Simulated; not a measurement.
Question: Cf3+, 95 electrons, occupied as [Xe] 4f14 5d10 5f9 6p6 6f2 (not the ground configuration). Method: Dirac Kohn-Sham, PBE, spin-unpolarised, spherical densities, point nucleus; open shells are shared between the two j in proportion to 2j + 1; computed with a radial shooting solver on a logarithmic mesh with Libxc functionals. Some entries of the table are withheld. Estimate them.

orbital      occ.  eigenvalue (eV)  r(max) (bohr)  <r> (bohr)
1s1/2           2        -135502.8       0.007182     0.01237
2s1/2           2        -25969.39        0.04388     0.05106
2p1/2           2        -25079.08            (1)     0.04099
2p3/2           4        -19805.58            (2)     0.05209
3s1/2           2        -6719.342         0.1244      0.1334
3p1/2           2        -6317.225         0.1147      0.1249
3p3/2           4        -5081.788         0.1340      0.1448
3d3/2           4        -4466.664         0.1025      0.1244
3d5/2           6        -4226.071         0.1075      0.1301
4s1/2           2        -1807.850            (3)      0.2884
4p1/2           2        -1623.826         0.2716      0.2858
4p3/2           4        -1291.559         0.3081      0.3240
4d3/2           4        -1005.535            (4)      0.3182
4d5/2           6        -946.0043            (5)      0.3293
4f5/2           6        -569.1795         0.2557      0.3131
4f7/2           8        -552.8659         0.2600      0.3185
5s1/2           2        -447.8558         0.5642      0.5893
5p1/2           2        -373.2163         0.5771      0.6087
5p3/2           4        -288.7437         0.6504      0.6888
5d3/2           4        -180.5049         0.6911      0.7553
5d5/2           6        -167.9006         0.7141      0.7823
6p1/2           2         -76.4989          1.263       1.382
6p3/2           4         -61.0671          1.446       1.586
5f5/2     3.85714         -49.7491         0.8507       1.058
5f7/2     5.14286         -47.8752         0.8667       1.081
6f5/2    0.857143         -13.1320          3.561       3.957
6f7/2     1.14286         -13.0238          3.606       3.999

Answer: 
(1) 2p1/2 r(max) (bohr): 0.03074
(2) 2p3/2 r(max) (bohr): 0.04050
(3) 4s1/2 r(max) (bohr): 0.2761
(4) 4d3/2 r(max) (bohr): 0.2949
(5) 4d5/2 r(max) (bohr): 0.3050

The calculation behind this took 0.25 s on one thread (processor not recorded).
